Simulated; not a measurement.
[RuCp(C5H4F)]+ (C₁₀H₉FRu⁺). The state is a quartet with charge 1. Geometry r2SCAN-D4/def2-SVP; atoms count from 1.

```xyz
21

Ru    0.3149   -0.2385   -0.5471
C    -1.5894    0.3021   -1.6154
C    -1.9975    0.5578   -0.2561
C    -1.9249   -0.6484    0.4682
C    -1.4307   -1.6710   -0.4188
C    -1.3112   -1.0999   -1.7309
H    -1.6011    1.0276   -2.4305
H    -2.2911    1.5316    0.1395
H    -2.1374   -0.7780    1.5304
H    -1.2920   -2.7232   -0.1630
H    -1.0545   -1.6350   -2.6477
C     1.9804   -0.5562    0.9915
F     2.4373   -1.7439    1.3120
C     2.4239    0.2223   -0.1249
C     1.6849    1.4523   -0.0629
C     0.8923    1.4419    1.1470
C     1.0635    0.2066    1.7949
H     3.1954   -0.0598   -0.8440
H     1.8110    2.3056   -0.7310
H     0.2376    2.2504    1.4766
H     0.5886   -0.1443    2.7120
```

In the def2 sets Ru takes a core potential; there is no spin–orbit coupling. At PBE0-D4/def2-TZVP a doublet of charge 1 lies 1.96 eV below the quartet, each at its own geometry.

Problem. Estimate the Mulliken populations from the PBE0/def2-TZVP orbitals of the program.

Solution. 
```
atom  charge (e)  spin (α − β)  d electrons
 Ru1        0.34          2.33         6.55
  C2       -0.13          0.03            –
  C3       -0.09          0.09            –
  C4       -0.06          0.18            –
  C5       -0.13         -0.01            –
  C6       -0.21          0.09            –
  H7        0.19          0.00            –
  H8        0.18          0.00            –
  H9        0.17         -0.01            –
 H10        0.19          0.00            –
 H11        0.20          0.00            –
 C12        0.35          0.00            –
 F13       -0.13          0.01            –
 C14       -0.27          0.09            –
 C15       -0.15         -0.01            –
 C16       -0.09          0.12            –
 C17       -0.14          0.11            –
 H18        0.21          0.00            –
 H19        0.19          0.00            –
 H20        0.18         -0.01            –
 H21        0.19         -0.01            –
```
Mulliken values and Mayer orders depend strongly on the basis.

Problem. Where does the spin sit?

Solution. Summed by element: Ru 2.33, C 0.69, H -0.02, F 0.01, of 3 unpaired in all. Largest on single atoms: Ru1 2.33, C4 0.18, C16 0.12.

Problem. And the Mayer bond orders between bonded heavy atoms (over 0.3)?

Solution. Ru1–C2 0.48 (2.25 Å); Ru1–C3 0.31 (2.46 Å); Ru1–C5 0.48 (2.26 Å); Ru1–C6 0.50 (2.19 Å); Ru1–C12 0.40 (2.29 Å); Ru1–C14 0.52 (2.20 Å); Ru1–C15 0.50 (2.23 Å); Ru1–C16 0.30 (2.46 Å); Ru1–C17 0.32 (2.50 Å); C2–C3 1.13 (1.44 Å); C2–C6 1.20 (1.43 Å); C3–C4 1.32 (1.41 Å); C4–C5 1.14 (1.44 Å); C5–C6 1.19 (1.44 Å); C12–F13 1.16 (1.31 Å); C12–C14 1.18 (1.43 Å); C12–C17 1.13 (1.44 Å); C14–C15 1.15 (1.44 Å); C15–C16 1.12 (1.45 Å); C16–C17 1.28 (1.41 Å).
